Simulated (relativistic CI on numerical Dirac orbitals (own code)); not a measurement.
**Calculated levels, Rn LXX**

Calculated at this level of theory: Dirac-Coulomb-Breit CI, separate exchange-only KLI orbitals for each configuration, a model potential for QED, unscaled Slater integrals (own radial code, finite nucleus).

Configurations in the expansion (outside the closed core [Ne]): 3s2 3p5, 3s2 3p4 3d, 3s 3p6, 3s 3p5 3d, 3s 3p4 3d2, 3p6 3d, 3s2 3p3 3d 4p, 3s2 3p4 4s, 3s 3p4 3d 4s, 3p6 4s, 3s2 3p4 4p, 3p6 4p, 3s2 3p4 4d, 3s2 3p4 4f, 3s 3p5 4s, 3p5 3d 4p, 3s 3p5 4p, 3s 3p5 4d, 3s 3p5 4f, 3s2 3p4 5s, 3s2 3p4 5p, 3s2 3p3 4s 4p, 3s2 3p4 5d, 3s2 3p4 5f, 3s2 3p4 5g, 3s 3p4 4s2, 3s 3p5 5s, 3s 3p5 5p, 3s2 3p3 3d2, 3s2 3p2 3d3, 3s 3p3 3d3, 3s2 3p2 3d2 4s, 3s2 3p2 3d2 4p, 3s2 3p2 3d2 4d, 3p5 3d2, 3p4 3d3, 3p4 3d2 4s, 3p4 3d2 4p, 3p4 3d2 4d, 3s2 3p3 3d 4s, 3s 3p3 3d2 4s, 3s2 3p2 3d 4s2, 3s2 3p2 3d 4s 4p, 3s2 3p2 3d 4s 4d, 3p5 3d 4s, 3p4 3d 4s2, 3p4 3d 4s 4p, 3p4 3d 4s 4d, 3s2 3p3 4s2, 3s 3p3 3d 4s2, 3s2 3p2 4s2 4p, 3s2 3p2 4s2 4d, 3s2 3p3 4p2, 3s2 3p2 3d 4p2, 3s 3p3 3d 4p2, 3s2 3p2 4s 4p2, 3s2 3p2 4p3, 3s2 3p2 4p2 4d. Double excitations out of closed p, d and f shells are left out; levels of such configurations are missing from the list, as are those of other unlisted configurations, and high levels can miss mixing partners. These lack a partner that the ground configuration has and come out too high: 3s2 3p4 4f, 3s 3p5 4p, 3s 3p5 4d, 3s 3p5 4f, 3s2 3p4 5s.

The lowest level is 3s2 3p5 2P°_3/2, with 99 % of that term; Hund's rules for 3s2 3p5 give 2P° with J = 3/2, in agreement.

```
No.     Configuration  Term     J  E (10³ cm⁻¹)   %  Next component (%)      jj configuration (%)
  1           3s2 3p5   2P°   3/2           0.0  99                                  3p3/2^3 (99)
  2        3p4(1D) 3d    2D   3/2        2314.4  34               34 4D       3p3/2^2 3d3/2 (100)
  3        3p4(3P) 3d    4D   5/2        2381.3  34               26 2F        3p3/2^2 3d3/2 (98)
  4        3p4(3P) 3d    4P   1/2        2388.8  52               25 2P        3p3/2^2 3d3/2 (99)
  5        3p4(3P) 3d    2F   7/2        2403.6  37               29 2G       3p3/2^2 3d3/2 (100)
  6        3p4(1S) 3d    2D   3/2        2602.7  64               19 4F        3p3/2^2 3d3/2 (99)
  7        3p4(1D) 3d    2F   7/2        3610.7  48               42 4D       3p3/2^2 3d5/2 (100)
  8        3p4(3P) 3d    4F   9/2        3627.7  67               32 2G       3p3/2^2 3d5/2 (100)
  9        3p4(3P) 3d    2P   1/2        3713.6  61               21 2S        3p3/2^2 3d5/2 (99)
 10        3p4(1S) 3d    2D   5/2        3918.1  56               21 4P       3p3/2^2 3d5/2 (100)
 11        3p4(3P) 3d    2P   3/2        3984.5  43               33 2D        3p3/2^2 3d5/2 (99)
 12        3p4(3P) 3d    2D   5/2        4023.9  60               18 4D        3p3/2^2 3d5/2 (98)
 13  3p3(2P°) 3d2(3F)   4F°   3/2        4775.2  28              25 2D°        3p3/2 3d3/2^2 (99)
 14  3p3(2P°) 3d2(3F)   4F°   5/2        4841.0  23              23 2F°        3p3/2 3d3/2^2 (98)
 15  3p3(2P°) 3d2(3F)   4D°   1/2        4846.1  47              27 2P°        3p3/2 3d3/2^2 (99)
 16  3p3(2P°) 3d2(3F)   2G°   7/2        4852.7  26              21 2F°        3p3/2 3d3/2^2 (99)
 17  3p3(2P°) 3d2(1S)   2P°   3/2        5100.8  22              19 2D°        3p3/2 3d3/2^2 (98)
 18           3s2 3p5   2P°   1/2        5853.8  99   1 3s2 3p3 3d2 2P°        3p1/2 3p3/2^4 (99)
 19  3p3(2P°) 3d2(3F)   4G°   9/2        6042.5  33              17 6F°   3p3/2 3d3/2 3d5/2 (100)
 20       3s2 3p3 3d2   2F°   7/2        6089.9  22              21 4F°    3p3/2 3d3/2 3d5/2 (99)
 21  3p3(2P°) 3d2(3F)   4D°   3/2        6195.8  34              18 2D°    3p3/2 3d3/2 3d5/2 (99)
 22  3p3(2D°) 3d2(3P)   4P°   1/2        6199.4  43              22 2S°    3p3/2 3d3/2 3d5/2 (99)
 23  3p3(2P°) 3d2(3F)   2F°   5/2        6202.9  25              18 4D°    3p3/2 3d3/2 3d5/2 (99)
 24  3p3(2P°) 3d2(3P)   4D°   5/2        6208.9  27              21 4P°    3p3/2 3d3/2 3d5/2 (99)
 25  3p3(2P°) 3d2(1G)   2H°  11/2        6217.5  40              33 4G°    3p3/2 3d3/2 3d5/2 (98)
 26       3s2 3p3 3d2   2F°   7/2        6264.0  30              26 2G°    3p3/2 3d3/2 3d5/2 (99)
 27  3p3(2P°) 3d2(3F)   2G°   7/2        6383.2  23              20 2F°    3p3/2 3d3/2 3d5/2 (97)
 28  3p3(2P°) 3d2(3P)   2D°   5/2        6388.8  27              20 4F°    3p3/2 3d3/2 3d5/2 (97)
 29  3p3(2P°) 3d2(3P)   2P°   3/2        6423.5  24              16 4P°    3p3/2 3d3/2 3d5/2 (98)
 30  3p3(2P°) 3d2(1G)   2G°   9/2        6450.8  39              26 2H°    3p3/2 3d3/2 3d5/2 (99)
 31  3p3(2D°) 3d2(3P)   4F°   3/2        6510.2  25              25 2D°    3p3/2 3d3/2 3d5/2 (98)
 32  3p3(2P°) 3d2(1G)   2F°   5/2        6575.3  46              22 2D°    3p3/2 3d3/2 3d5/2 (99)
 33  3p3(2P°) 3d2(3P)   2P°   1/2        6600.7  47              36 4D°    3p3/2 3d3/2 3d5/2 (98)
 34   3p2(3P) 3d3(2D)    4F   3/2        7395.5  33               24 2D      3p1/2^2 3d3/2^3 (99)
 35  3p3(2P°) 3d2(3F)   4G°  11/2        7459.1  42              26 2H°        3p3/2 3d5/2^2 (98)
 36  3p3(2P°) 3d2(1D)   2D°   5/2        7536.2  29              22 2F°        3p3/2 3d5/2^2 (98)
 37  3p3(2P°) 3d2(1D)   2F°   7/2        7571.1  30              30 4D°        3p3/2 3d5/2^2 (99)
 38  3p3(2P°) 3d2(3F)   4F°   9/2        7600.8  41              26 2G°        3p3/2 3d5/2^2 (99)
 39  3p3(2P°) 3d2(1D)   2P°   1/2        7728.1  48              22 4D°        3p3/2 3d5/2^2 (98)
 40            3s 3p6    2S   1/2        7830.9  69    11 3s2 3p4 3d 2S                   3s (69)
 41  3p3(2P°) 3d2(3F)   2F°   7/2        7882.9  32              23 4D°        3p3/2 3d5/2^2 (98)
 42  3p3(2P°) 3d2(3F)   2D°   5/2        7912.3  29              21 2F°        3p3/2 3d5/2^2 (99)
 43  3p3(2P°) 3d2(1S)   2P°   3/2        7918.8  32              22 2D°        3p3/2 3d5/2^2 (99)
 44  3p3(2P°) 3d2(1S)   2P°   3/2        8045.0  31              27 2D°        3p3/2 3d5/2^2 (97)
 45        3p4(3P) 3d    4D   1/2        8059.2  76               13 2P  3p1/2 3p3/2^3 3d3/2 (93)
```

Energies count from the lowest computed level; ° marks odd parity. Percentages are summed over parent terms; the parents shown are those of the largest component, closed shells are left out there. Filled j subshells are mostly left out of the jj labels.

The mean weight of the leading LS term, summed over parents, in these 45 levels is 42 %, and that of the leading jj configuration (from the same eigenvectors) 98 %, so jj coupling describes them better and the LS labels are nominal.

At this charge energies of transitions that change n are usually good to better than 1 %, and those within a shell (Δn = 0) to a few per cent.

LS names give the leading component of a level, which can be under half, so a name can repeat, a term be missing and a line seem to break the LS rules.

Time and hardware: the calculation behind this took 11 s of wall time on one thread of Intel Xeon 6975P-C (Granite Rapids). The host was shared, so the time is rough.
